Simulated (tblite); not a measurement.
C₇H₇FN (doublet state).
Bonds: C1–C2, C2–C3 (aromatic), C3–C4 (aromatic), C4–C5 (aromatic), C5–N6, C5–C7 (aromatic), C7–C8 (aromatic), C8–F9, C2–C8 (aromatic). Hydrogens: H10, H11, H12 on C1; H13 on C3; H14 on C4; H15, H16 on N6.

Computed geometry: GFN2-xTB, gas phase. This method treats the open shell by occupation alone, without spin polarisation.

Task: List the bond lengths and angles at this level.

Result: 
| bond | length (Å) | order |
| --- | --- | --- |
| C1–C2 | 1.498 | single |
| C2–C3 | 1.386 | aromatic |
| C3–C4 | 1.381 | aromatic |
| C4–C5 | 1.403 | aromatic |
| C5–N6 | 1.377 | single |
| C5–C7 | 1.375 | aromatic |
| C7–C8 | 1.356 | aromatic |
| C8–F9 | 1.351 | single |
| C2–C8 | 1.403 | aromatic |
| C1–H10, C1–H11, C1–H12 | 1.089 | single |
| C3–H13 | 1.080 | single |
| C4–H14 | 1.081 | single |
| N6–H15, N6–H16 | 1.007 | single |

Bonds in one row agree within 0.01 Å and their mean is given. Orders are formal, as drawn. A selection of angles:
| angle | degrees |
| --- | --- |
| C2–C1–H10 | 110.4 |
| C2–C1–H12 | 110.6 |
| H10–C1–H11 | 108.6 |
| H11–C1–H12 | 107.7 |
| C1–C2–C3 | 123.4 |
| C1–C2–C8 | 120.0 |
| C3–C2–C8 | 116.6 |
| C2–C3–C4 | 122.2 |
| C2–C3–H13 | 118.8 |
| C4–C3–H13 | 119.0 |
| C3–C4–C5 | 120.9 |
| C3–C4–H14 | 120.6 |
| C5–C4–H14 | 118.5 |
| C4–C5–N6 | 121.6 |
| C4–C5–C7 | 115.7 |
| N6–C5–C7 | 122.7 |
| C5–N6–H15 | 116.4 |
| H15–N6–H16 | 115.0 |
| C5–C7–C8 | 124.4 |
| C7–C8–F9 | 121.3 |
| C2–C8–C7 | 120.2 |
| C2–C8–F9 | 118.5 |
| H16–N6–C5 | 115.9 |

C4 (carbon bonded to 2 C and H) is planar (angles 120.9°, 120.6° and 118.5°, sum 360.0°, 0.00 Å off the plane of its three neighbours). N6 (nitrogen bonded to C and 2 H) is pyramidal (angles 116.4°, 115.9° and 115.0°, sum 347.3°, 0.23 Å off the plane of its three neighbours). C2 (carbon bonded to 3 C) is planar (angles 123.4°, 120.0° and 116.6°, sum 360.0°, 0.00 Å off the plane of its three neighbours). The C–C distances run from 1.356 Å (C7–C8, aromatic) to 1.498 Å (C1–C2, drawn single), a spread of 0.142 Å. The 6-membered ring C2–C3–C4–C5–C7–C8 has internal angles of 115.7° to 124.4° (sum 720°, against 720° for a flat polygon); it is planar, 0.00 Å rms from its mean plane, widest ring torsion 0°. C8 (carbon bonded to 2 C and F) is planar (angles 121.3°, 120.2° and 118.5°, sum 360.0°, 0.00 Å off the plane of its three neighbours). C3 (carbon bonded to 2 C and H) is planar (angles 122.2°, 119.0° and 118.8°, sum 360.0°, 0.00 Å off the plane of its three neighbours).

Its GFN2-xTB frequencies are all real (lowest 33 cm⁻¹). 2 starts were optimised and ended at 0.00 and 0.06 kcal/mol (GFN2-xTB); the lowest of these is shown.

Wall times with 16 atoms in the input: GFN2-xTB geometry optimisation, 0.22 s; GFN2-xTB harmonic vibrations run, 0.43 s. They ran on one thread of Arm Neoverse V2. Each time covers all that its run computed. The hosts were shared with other jobs.
